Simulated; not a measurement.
Molecular dynamics of C2H7BO2Si

Input:

```yaml
crystal:
  periodic: [false, false, false]
  atoms:
    - { symbol: O, position_ang: [1.33914, -0.444304, -1.578942] }
    - { symbol: C, position_ang: [0.718635, -1.191006, -0.155884] }
    - { symbol: B, position_ang: [1.621509, 0.092173, -0.171691] }
    - { symbol: C, position_ang: [0.023623, 0.071932, -0.041212] }
    - { symbol: O, position_ang: [-0.608113, 0.366371, -1.322996] }
    - { symbol: Si, position_ang: [-1.285801, 0.279574, 1.297613] }
    - { symbol: H, position_ang: [0.425445, 0.094892, -1.898087] }
    - { symbol: H, position_ang: [0.445421, -2.329433, -0.06549] }
    - { symbol: H, position_ang: [2.438139, 0.800218, 0.342777] }
    - { symbol: H, position_ang: [-1.020131, 1.308228, -1.224687] }
    - { symbol: H, position_ang: [-2.584023, 0.108524, 0.708282] }
    - { symbol: H, position_ang: [-1.164933, 1.556452, 1.893741] }
    - { symbol: H, position_ang: [-0.973911, -0.73119, 2.264825] }
magnetization:
  spin_polarized: true
basis:
  gaussian: { orbitals: STO-3G }
hamiltonian:
  xc: pbe0
  dispersion: d4
md:
  timestep: 0.5
  n_steps: 178
  ensemble: nve
  temperature: 2000.0
  initial_velocities: maxwell_boltzmann
  seed: 523178
```

Command:

```bash
$ dft run input.yaml --threads 1 --pin off --max-ram 2048MiB --backend cpu --events-out ev --progress --plain --runs-dir out
```

It goes on from the last frame of an earlier run, with new velocities.

Output, in part (step lines, the closing report, with atoms numbered from 0):

```
md step     0: t =     0.00 fs  T =  2000.0 K  F+E_penalty+E_count = -14640.66037294 eV  E_kin = 2.843720 eV  conserved = -14637.81665296 eV  (27 SCF iters)
[... lines left out ...]
Total energy: -14639.69213676 eV, -537.9987628863 hartree
Atom 0 at     1.544154    -0.667393    -1.299932 Å, force     3.525611    -0.143184    -2.986150 eV/Å
Atom 1 at     0.477689    -1.180846    -0.465883 Å, force     0.828823     0.907822     1.019858 eV/Å
Atom 2 at     1.403719     0.070492     0.005410 Å, force    -0.532272    -2.828514    -0.878741 eV/Å
Atom 3 at    -0.084704     0.189231    -0.216228 Å, force    -5.381558     0.582533    -0.036915 eV/Å
Atom 4 at    -0.699451     0.691620    -1.541071 Å, force    -0.302081     1.048162     2.318033 eV/Å
Atom 5 at    -1.145595     0.203208     1.424651 Å, force    -0.259170    -0.583626    -2.610471 eV/Å
Atom 6 at     1.225153    -0.090289    -2.038388 Å, force    -1.307460     0.766534    -1.416383 eV/Å
Atom 7 at     0.239222    -2.114219    -0.966066 Å, force    -1.087095    -1.025493     1.259693 eV/Å
Atom 8 at     2.437786     0.254708     0.278687 Å, force     2.530483     1.298356     2.536713 eV/Å
Atom 9 at    -1.419497     1.379036    -1.186138 Å, force     1.299752    -0.929243    -0.671385 eV/Å
Atom 10 at    -0.338654    -0.471921     2.376093 Å, force     0.160490    -0.231922     0.651923 eV/Å
Atom 11 at    -2.432329    -0.495803     1.185669 Å, force     0.797283     0.495254     0.348307 eV/Å
Atom 12 at    -1.358938     1.566144     1.744806 Å, force    -0.272805     0.643321     0.465518 eV/Å
Dipole moment:    -0.229259     0.110569    -0.117658 e Å
```

The steps, from the saved trajectory:

```
time (fs)  T (K)  potential energy less start (eV)  conserved less start (meV/atom)
      0.0   2000                             0.000                             0.00
      2.5   1562                             0.628                             0.36
      5.0   1296                             1.006                             0.37
      7.5   1404                             0.852                             0.34
     10.0   1644                             0.508                             0.17
     12.5   1556                             0.633                             0.16
     15.0   1245                             1.078                             0.33
     17.5   1337                             0.947                             0.34
     20.0   1651                             0.500                             0.31
     22.5   1877                             0.176                             0.04
     25.0   1593                             0.583                             0.30
     27.5   1391                             0.868                             0.18
     30.0   1066                             1.336                             0.58
     32.5   1215                             1.120                             0.25
     35.0   1398                             0.861                             0.39
     37.5   1881                             0.172                             0.17
     40.0   2095                            -0.134                             0.14
     42.5   1913                             0.127                             0.30
     45.0   1632                             0.527                             0.29
     47.5   1413                             0.839                             0.41
     50.0   1485                             0.734                             0.12
     52.5   1339                             0.944                             0.36
     55.0   1427                             0.819                             0.31
     57.5   1738                             0.377                             0.33
     60.0   2112                            -0.159                            -0.02
     62.5   1934                             0.097                             0.28
     65.0   1693                             0.440                             0.22
     67.5   1360                             0.916                             0.44
     70.0   1366                             0.902                             0.12
     72.5   1332                             0.955                             0.39
     75.0   1655                             0.494                             0.32
     77.5   2001                             0.002                             0.27
     80.0   2168                            -0.236                             0.17
     82.5   1911                             0.129                             0.16
     85.0   1442                             0.798                             0.42
     87.5   1311                             0.983                             0.28
```

The run went to its last step. The conserved energy stayed within 0.62 meV per atom of its start (net change 0.33 meV per atom), so the integration is sound. A run of 0.089 ps of so small a system gives no equilibrium averages. Limits of this set-up: minimal basis.

The same pairs are bonded in the first frame and the last. Pairs count as bonded within 1.25 times the sum of covalent radii (0.12 Å more for H–H).

Last frame:

```xyz
13
Properties=species:S:1:pos:R:3
O 1.544 -0.667 -1.300
C 0.478 -1.181 -0.466
B 1.404 0.070 0.005
C -0.085 0.189 -0.216
O -0.700 0.692 -1.541
Si -1.146 0.203 1.425
H 1.225 -0.090 -2.038
H 0.239 -2.114 -0.966
H 2.438 0.255 0.279
H -1.419 1.379 -1.186
H -0.339 -0.472 2.376
H -2.432 -0.496 1.186
H -1.359 1.566 1.745
```

Time of the run: 14 min on 1 thread of Arm Neoverse V2 (shared host), peak memory 0.15 GiB.
